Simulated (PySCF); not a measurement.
PySCF input (HF/def2-TZVPD):

```python
from pyscf import gto, scf, dft

mol = gto.M(
    atom='''
    N    -0.00000000   -0.00000000   -0.79798120
    N     0.00000000    0.00000000    0.79798120
    ''',
    basis='def2-tzvpd',
    charge=0,
    spin=4,
    symmetry='D2h',
    verbose=4,
)

mf = scf.UHF(mol).density_fit(auxbasis='def2-universal-jkfit')
mf.conv_tol = 1e-9
mf.max_cycle = 100
mf.max_memory = 1500
mf.kernel()
if not mf.converged:
    mf = mf.newton()
    mf.kernel(mf.make_rdm1())
mf.analyze()
```

End of the output:

```
Extra cycle  E= -108.752951462016  delta_E= -1.92e-11  |g|= 1.8e-06  |ddm|= 5.67e-06
converged SCF energy = -108.752951462016  <S^2> = 6.0367388  2S+1 = 5.014674
**** SCF Summaries ****
Total Energy =                        -108.752951462016199
Nuclear Repulsion Energy =              16.247051518933027
One-electron Energy =                 -179.972350111274523
Two-electron Energy =                   54.972347130325304
Two-electron Coulomb Energy =           68.098851131010406
DFT Exchange-Correlation Energy =      -13.126504000685102
HOMO-LUMO gap [eV] =                    13.848665748120624
Wave-function symmetry = Ag
alpha occupancy for each irrep:     Ag  B1g  B2g  B3g   Au  B1u  B2u  B3u
                                     3    0    1    1    0    2    1    1
beta  occupancy for each irrep:     Ag  B1g  B2g  B3g   Au  B1u  B2u  B3u
                                     3    0    0    0    0    2    0    0
**** MO energy ****
alpha MO #1 (Ag #1), energy= -15.6944336128178 occ= 1
alpha MO #2 (B1u #1), energy= -15.6941513761343 occ= 1
alpha MO #3 (Ag #2), energy= -1.28793016416419 occ= 1
alpha MO #4 (B1u #2), energy= -1.01353110536054 occ= 1
alpha MO #5 (B2u #1), energy= -0.661709553160229 occ= 1
alpha MO #6 (B3u #1), energy= -0.661709553160229 occ= 1
alpha MO #7 (Ag #3), energy= -0.531017332643358 occ= 1
alpha MO #8 (B2g #1), energy= -0.511705540910641 occ= 1
alpha MO #9 (B3g #1), energy= -0.51170554091064 occ= 1
alpha MO #10 (Ag #4), energy= 0.11936861436164 occ= 0
alpha MO #11 (B1u #3), energy= 0.12663955385954 occ= 0
alpha MO #12 (B1u #4), energy= 0.257314331512283 occ= 0
alpha MO #13 (Ag #5), energy= 0.342685549518387 occ= 0
alpha MO #14 (Ag #6), energy= 0.348311653289659 occ= 0
alpha MO #15 (B1g #1), energy= 0.348311653289679 occ= 0
alpha MO #16 (B2g #2), energy= 0.387750555814149 occ= 0
alpha MO #17 (B3g #2), energy= 0.387750555814153 occ= 0
alpha MO #18 (B2u #2), energy= 0.40785144174643 occ= 0
alpha MO #19 (B3u #2), energy= 0.407851441746429 occ= 0
alpha MO #20 (B1u #5), energy= 0.424634112875253 occ= 0
alpha MO #21 (B2u #3), energy= 0.486758254270689 occ= 0
alpha MO #22 (B3u #3), energy= 0.486758254270687 occ= 0
alpha MO #23 (Au #1), energy= 0.489825699507416 occ= 0
alpha MO #24 (B1u #6), energy= 0.489825699507378 occ= 0
alpha MO #25 (Ag #7), energy= 0.627894587600451 occ= 0
alpha MO #26 (B1u #7), energy= 0.70574331736254 occ= 0
alpha MO #27 (B2g #3), energy= 0.785792147605355 occ= 0
alpha MO #28 (B3g #3), energy= 0.785792147605381 occ= 0
alpha MO #29 (Ag #8), energy= 0.831801949436382 occ= 0
alpha MO #30 (B1u #8), energy= 1.01924310201012 occ= 0
alpha MO #31 (B2u #4), energy= 1.27860455127717 occ= 0
alpha MO #32 (B3u #4), energy= 1.27860455127717 occ= 0
alpha MO #33 (Ag #9), energy= 1.32604255639593 occ= 0
alpha MO #34 (B1g #2), energy= 1.32604255639588 occ= 0
alpha MO #35 (Au #2), energy= 1.4951866170816 occ= 0
alpha MO #36 (B1u #9), energy= 1.49518661708162 occ= 0
alpha MO #37 (Ag #10), energy= 1.55079481063896 occ= 0
alpha MO #38 (B2g #4), energy= 1.71824615626613 occ= 0
alpha MO #39 (B3g #4), energy= 1.71824615626613 occ= 0
alpha MO #40 (B1u #10), energy= 2.03159105190829 occ= 0
alpha MO #41 (B2u #5), energy= 2.22218644866922 occ= 0
alpha MO #42 (B3u #5), energy= 2.22218644866922 occ= 0
alpha MO #43 (Ag #11), energy= 2.39465871390286 occ= 0
alpha MO #44 (B1u #11), energy= 2.561338465847 occ= 0
alpha MO #45 (Ag #12), energy= 2.59038738263811 occ= 0
alpha MO #46 (B2g #5), energy= 2.59216095521222 occ= 0
alpha MO #47 (B3g #5), energy= 2.59216095521223 occ= 0
alpha MO #48 (B1u #12), energy= 3.45559993182773 occ= 0
alpha MO #49 (B2u #6), energy= 3.89851616248499 occ= 0
alpha MO #50 (B3u #6), energy= 3.89851616248499 occ= 0
alpha MO #51 (Ag #13), energy= 3.95272451412962 occ= 0
alpha MO #52 (B1g #3), energy= 3.95272451412967 occ= 0
alpha MO #53 (Ag #14), energy= 4.02974452969502 occ= 0
alpha MO #54 (B2u #7), energy= 4.12494161887716 occ= 0
alpha MO #55 (B3u #7), energy= 4.12494161887717 occ= 0
alpha MO #56 (B2g #6), energy= 4.19715478248394 occ= 0
alpha MO #57 (B3g #6), energy= 4.19715478248395 occ= 0
alpha MO #58 (Au #3), energy= 4.4409675455645 occ= 0
alpha MO #59 (B1u #13), energy= 4.44096754556447 occ= 0
alpha MO #60 (B2g #7), energy= 4.78390568224166 occ= 0
alpha MO #61 (B3g #7), energy= 4.78390568224166 occ= 0
alpha MO #62 (Ag #15), energy= 4.87016040145934 occ= 0
alpha MO #63 (B1g #4), energy= 4.8701604014593 occ= 0
alpha MO #64 (Au #4), energy= 4.98073163661342 occ= 0
alpha MO #65 (B1u #14), energy= 4.98073163661345 occ= 0
alpha MO #66 (B2u #8), energy= 5.03430021312542 occ= 0
alpha MO #67 (B3u #8), energy= 5.03430021312543 occ= 0
alpha MO #68 (B1u #15), energy= 5.06600521352287 occ= 0
alpha MO #69 (B2g #8), energy= 5.48451811233424 occ= 0
alpha MO #70 (B3g #8), energy= 5.48451811233425 occ= 0
alpha MO #71 (Ag #16), energy= 5.55718161151857 occ= 0
alpha MO #72 (B1u #16), energy= 6.50070802065127 occ= 0
alpha MO #73 (Ag #17), energy= 32.7480409813359 occ= 0
alpha MO #74 (B1u #17), energy= 33.165025708362 occ= 0
beta  MO #1 (Ag #1), energy= -15.6301480606046 occ= 1
beta  MO #2 (B1u #1), energy= -15.6298532263546 occ= 1
beta  MO #3 (Ag #2), energy= -1.00369244285939 occ= 1
beta  MO #4 (B1u #2), energy= -0.723633239848439 occ= 1
beta  MO #5 (Ag #3), energy= -0.472434879781623 occ= 1
beta  MO #6 (B2u #1), energy= 0.0364942037256277 occ= 0
beta  MO #7 (B3u #1), energy= 0.0364942037256286 occ= 0
beta  MO #8 (Ag #4), energy= 0.131028857707022 occ= 0
beta  MO #9 (B1u #3), energy= 0.150228031720658 occ= 0
beta  MO #10 (B2g #1), energy= 0.191854422999885 occ= 0
beta  MO #11 (B3g #1), energy= 0.191854422999886 occ= 0
beta  MO #12 (B1u #4), energy= 0.333362385348536 occ= 0
beta  MO #13 (Ag #5), energy= 0.352401334202325 occ= 0
beta  MO #14 (Ag #6), energy= 0.374100173008482 occ= 0
beta  MO #15 (B1g #1), energy= 0.374100173008522 occ= 0
beta  MO #16 (B1u #5), energy= 0.446400022987817 occ= 0
beta  MO #17 (B2g #2), energy= 0.46507661755167 occ= 0
beta  MO #18 (B3g #2), energy= 0.465076617551673 occ= 0
beta  MO #19 (B2u #2), energy= 0.465362399657136 occ= 0
beta  MO #20 (B3u #2), energy= 0.465362399657136 occ= 0
beta  MO #21 (Au #1), energy= 0.507094929028272 occ= 0
beta  MO #22 (B1u #6), energy= 0.507094929028256 occ= 0
beta  MO #23 (B2u #3), energy= 0.582343890223306 occ= 0
beta  MO #24 (B3u #3), energy= 0.582343890223306 occ= 0
beta  MO #25 (Ag #7), energy= 0.663044091709232 occ= 0
beta  MO #26 (B1u #7), energy= 0.727896262726894 occ= 0
beta  MO #27 (Ag #8), energy= 0.852572955020616 occ= 0
beta  MO #28 (B2g #3), energy= 0.856691281996438 occ= 0
[...]
```

The spin state was set by rule; other spins were not relaxed.
